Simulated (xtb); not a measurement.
xtb input (GFN2-xTB):

```bash
xtb mol.xyz --gfn 2 --sp --chrg 0 --uhf 2
```
mol.xyz:
```
3

Sn    -0.01876508     0.00590303     0.48822962
Cl     1.34296491     1.56781976    -0.68648957
Cl    -1.28777351    -1.58518162    -0.74947989
```

Output:

```
-----------------------------------------------------------
     |                   =====================                   |
     |                           x T B                           |
     |                   =====================                   |
     |                         S. Grimme                         |
     |          Mulliken Center for Theoretical Chemistry        |
     |                    University of Bonn                     |
      -----------------------------------------------------------

   xtb is free software: you can redistribute it and/or modify it under
   the terms of the GNU Lesser General Public License as published by
   the Free Software Foundation, either version 3 of the License, or
   (at your option) any later version.

   xtb is distributed in the hope that it will be useful,
   but WITHOUT ANY WARRANTY; without even the implied warranty of
   MERCHANTABILITY or FITNESS FOR A PARTICULAR PURPOSE.  See the
   GNU Lesser General Public License for more details.

   Cite this work as:
   * C. Bannwarth, E. Caldeweyher, S. Ehlert, A. Hansen, P. Pracht,
     J. Seibert, S. Spicher, S. Grimme, WIREs Comput. Mol. Sci., 2020, 11,
     e01493. DOI: 10.1002/wcms.1493

   for GFN2-xTB:
   * C. Bannwarth, S. Ehlert and S. Grimme., J. Chem. Theory Comput., 2019,
     15, 1652-1671. DOI: 10.1021/acs.jctc.8b01176
   for GFN1-xTB:
   * S. Grimme, C. Bannwarth, P. Shushkov, J. Chem. Theory Comput., 2017,
     13, 1989-2009. DOI: 10.1021/acs.jctc.7b00118
   for GFN0-xTB:
   * P. Pracht, E. Caldeweyher, S. Ehlert, S. Grimme, ChemRxiv, 2019, preprint.
     DOI: 10.26434/chemrxiv.8326202.v1
   for GFN-FF:
   * S. Spicher and S. Grimme, Angew. Chem. Int. Ed., 2020, 59, 15665-15673.
     DOI: 10.1002/anie.202004239

   for ALPB and GBSA implicit solvation:
   * S. Ehlert, M. Stahn, S. Spicher, S. Grimme, J. Chem. Theory Comput.,
     2021, 17, 4250-4261. DOI: 10.1021/acs.jctc.1c00471

   for ddCOSMO and CPCM-X implicit solvation:
   * M. Stahn, S. Ehlert, S. Grimme, J. Phys. Chem. A,
     2023, XX, XXXX-XXXX. DOI: 10.1021/acs.jpca.3c04382

   for DFT-D4:
   * E. Caldeweyher, C. Bannwarth and S. Grimme, J. Chem. Phys., 2017,
     147, 034112. DOI: 10.1063/1.4993215
   * E. Caldeweyher, S. Ehlert, A. Hansen, H. Neugebauer, S. Spicher,
     C. Bannwarth and S. Grimme, J. Chem. Phys., 2019, 150, 154122.
     DOI: 10.1063/1.5090222
   * E. Caldeweyher, J.-M. Mewes, S. Ehlert and S. Grimme, Phys. Chem. Chem. Phys.
     2020, 22, 8499-8512. DOI: 10.1039/D0CP00502A

   for sTDA-xTB:
   * S. Grimme and C. Bannwarth, J. Chem. Phys., 2016, 145, 054103.
     DOI: 10.1063/1.4959605

   in the mass-spec context:
   * V. Asgeirsson, C. Bauer and S. Grimme, Chem. Sci., 2017, 8, 4879.
[...]

 transition dipole moment (au) for excitation:           9          10
     X       Y       Z
  -0.1740   0.1453  -0.0084  total (au/Debye):    0.227   0.577
 dE (eV)             :    4.599
 oscillator strength :  0.82006E-02

 SCC (total)                   0 d,  0 h,  0 min,  0.006 sec
 SCC setup                      ...        0 min,  0.000 sec (  1.718%)
 Dispersion                     ...        0 min,  0.000 sec (  0.441%)
 classical contributions        ...        0 min,  0.000 sec (  0.334%)
 integral evaluation            ...        0 min,  0.001 sec ( 13.449%)
 iterations                     ...        0 min,  0.003 sec ( 45.482%)
 molecular gradient             ...        0 min,  0.001 sec ( 17.077%)
 printout                       ...        0 min,  0.001 sec ( 21.143%)

         :::::::::::::::::::::::::::::::::::::::::::::::::::::
         ::                     SUMMARY                     ::
         :::::::::::::::::::::::::::::::::::::::::::::::::::::
         :: total energy             -11.192448709888 Eh    ::
         :: gradient norm              0.026870766876 Eh/a0 ::
         :: HOMO-LUMO gap              1.796349993317 eV    ::
         ::.................................................::
         :: SCC energy               -11.194143862081 Eh    ::
         :: -> isotropic ES           -0.001267682395 Eh    ::
         :: -> anisotropic ES          0.000715452794 Eh    ::
         :: -> anisotropic XC          0.000762720169 Eh    ::
         :: -> dispersion             -0.002387780471 Eh    ::
         :: repulsion energy           0.001695152192 Eh    ::
         :: add. restraining           0.000000000000 Eh    ::
         :: total charge               0.000000000098 e     ::
         :::::::::::::::::::::::::::::::::::::::::::::::::::::

           -------------------------------------------------
          |                Property Printout                |
           -------------------------------------------------

    * Orbital Energies and Occupations

         #    Occupation            Energy/Eh            Energy/eV
      -------------------------------------------------------------
         1        2.0000           -1.0693760             -29.0992
         2        2.0000           -1.0681199             -29.0650
         3        2.0000           -0.7812171             -21.2580
         4        2.0000           -0.4827003             -13.1349
         5        2.0000           -0.4617025             -12.5636
         6        2.0000           -0.4593229             -12.4988
         7        2.0000           -0.4548199             -12.3763
Note: The following floating-point exceptions are signalling: IEEE_UNDERFLOW_FLAG IEEE_DENORMAL
normal termination of xtb
         8        1.9999           -0.4513078             -12.2807
         9        1.0001           -0.4333053             -11.7908
        10        1.0000           -0.2642792              -7.1914 (HOMO)
        11                         -0.1982646              -5.3951 (LUMO)
        12                         -0.1395412              -3.7971
        13                         -0.0911122              -2.4793
        14                         -0.0707343              -1.9248
        15                         -0.0512183              -1.3937
        16                         -0.0021056              -0.0573
        17                          0.0001105               0.0030
        18                          0.0007080               0.0193
        19                          0.0007497               0.0204
        20                          0.0009169               0.0249
        21                          0.0034822               0.0948
       ...                                ...                  ...
        27                          0.4815525              13.1037
      -------------------------------------------------------------
                  HL-Gap            0.0660146 Eh            1.7963 eV
             Fermi-level           -0.3367834 Eh           -9.1643 eV

     #   Z          covCN         q      C6AA      α(0)
     1  50 Sn       1.606     0.191   463.170    46.313
     2  17 Cl       0.803    -0.096   102.020    15.451
     3  17 Cl       0.803    -0.096   102.020    15.451

 Mol. C6AA /au·bohr⁶  :       1705.119757
 Mol. C8AA /au·bohr⁸  :     135502.999069
 Mol. α(0) /au        :         77.215202

Wiberg/Mayer (AO) data.
largest (>0.10) Wiberg bond orders for each atom

 ---------------------------------------------------------------------------
     #   Z sym  total        # sym  WBO       # sym  WBO       # sym  WBO
 ---------------------------------------------------------------------------
     1  50 Sn   1.613 --     3 Cl   0.807     2 Cl   0.807
     2  17 Cl   1.137 --     1 Sn   0.807     3 Cl   0.331
     3  17 Cl   1.137 --     1 Sn   0.807     2 Cl   0.331
 ---------------------------------------------------------------------------

Topologies differ in total number of bonds
Writing topology from bond orders to xtbtopo.mol

molecular dipole:
                 x           y           z       tot (Debye)
 q only:       -0.017       0.005       0.436
   full:       -0.020       0.006       0.519       1.319
molecular quadrupole (traceless):
                xx          xy          yy          xz          yz          zz
 q only:       -0.238      -2.126      -1.012      -0.032      -0.054       1.251
  q+dip:       -0.418      -2.289      -1.251      -0.053      -0.053       1.669
   full:       -1.655      -1.807      -2.318      -0.195       0.007       3.973

           -------------------------------------------------
          | TOTAL ENERGY              -11.192448709888 Eh   |
          | GRADIENT NORM               0.026870766876 Eh/α |
          | HOMO-LUMO GAP               1.796349993317 eV   |
           -------------------------------------------------

------------------------------------------------------------------------
------------------------------------------------------------------------
 total:
 SCF:
```
